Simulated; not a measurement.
The numbers below are computed, except where a source is named.
Removal energies from neutral fermium, [Rn] 5f(5/2: 6, 7/2: 6) 7s2, by Delta-SCF beside the eigenvalue of the level emptied. Code: a radial shooting solver on a logarithmic mesh with Libxc functionals. Model: Dirac Kohn-Sham, PBE, spin-unpolarised, spherical densities, finite nucleus; Fermi nuclear charge, rms radius of each element as measured or else 0.836 A^(1/3) + 0.57 fm. Sub-shells are occupied by j as written (lower j first in brackets).

removed from                             final configuration  Delta-SCF (eV)  -eigenvalue (eV)
7s1/2                            [Rn] 5f(5/2: 6, 7/2: 6) 7s1           6.739             4.053
5f7/2                            [Rn] 5f(5/2: 6, 7/2: 5) 7s2           9.964             3.909
5f5/2                            [Rn] 5f(5/2: 5, 7/2: 6) 7s2          12.030             5.860
6p3/2         [Hg] 5f(5/2: 6, 7/2: 6) 6p(1/2: 2, 3/2: 3) 7s2          26.675            21.696

Time and hardware: 5 timed runs behind this took 0.27 to 5.6 s of wall time each (median 0.28 s), on one thread (processor not recorded).
